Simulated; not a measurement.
Values are calculated unless marked as measured or tabulated.
All-electron atom: Sr+ in [Kr] 5s1. Code: a radial shooting solver on a logarithmic mesh with Libxc functionals. Model: scalar-relativistic Kohn-Sham, PBE, spin-unpolarised, spherical densities, finite nucleus; Fermi nuclear charge, rms radius 4.224 fm.

Local quantities along the radius. ELF = 1/(1 + alpha^2) is the electron localisation function; alpha = (tau - tau_W)/tau_unif compares the Pauli kinetic energy density with that of the uniform gas. tau is taken from the large components.

r (bohr)	ELF	alpha
0.001539	1.000	0.02034
0.001777	1.000	0.02040
0.002069	1.000	0.02060
0.00239	1.000	0.02095
0.002782	1.000	0.02150
0.003239	1.000	0.02227
0.00374	0.999	0.02325
0.004354	0.999	0.02459
0.005069	0.999	0.02635
0.005854	0.999	0.02851
0.006815	0.999	0.03146
0.007871	0.999	0.03512
0.009163	0.998	0.04025
0.01067	0.998	0.04723
0.01232	0.997	0.05632
0.01434	0.995	0.06987
0.0167	0.992	0.08970
0.01928	0.986	0.1177
0.02245	0.974	0.1632
0.02592	0.949	0.2314
0.03018	0.892	0.3471
0.03513	0.778	0.5341
0.04058	0.610	0.8002
0.04724	0.427	1.157
0.05455	0.323	1.449
0.06351	0.306	1.504
0.07393	0.385	1.265
0.08539	0.525	0.9508
0.0994	0.674	0.6957
0.1157	0.762	0.5591
0.1336	0.780	0.5313
0.1556	0.720	0.6233
0.1797	0.562	0.8826
0.2092	0.351	1.359
0.2435	0.263	1.675
0.2812	0.337	1.403
0.3274	0.539	0.9251
0.3811	0.708	0.6417
0.4402	0.774	0.5398
0.5124	0.765	0.5537
0.5918	0.673	0.6968
0.689	0.455	1.094
0.8021	0.240	1.778
0.9263	0.210	1.942
1.078	0.404	1.214
1.245	0.691	0.6690
1.45	0.820	0.4678
1.688	0.813	0.4801
1.949	0.694	0.6635
2.269	0.408	1.204
2.642	0.153	2.353
3.051	0.087	3.234
3.552	0.148	2.398
4.102	0.431	1.149
4.775	0.832	0.4497
5.559	0.971	0.1739
6.42	0.995	0.07207
7.474	0.999	0.02920
8.701	1.000	0.01218
10.05	1.000	0.005382

On this mesh the ELF has minima near r = 0.064, 0.24, 0.93, 3.1 bohr, which separate the shells, and maxima near 0.0015 (1.00), 0.13 (0.78), 0.44 (0.77), 1.4 (0.82).

The calculation behind this took 0.15 s on one thread (processor not recorded).
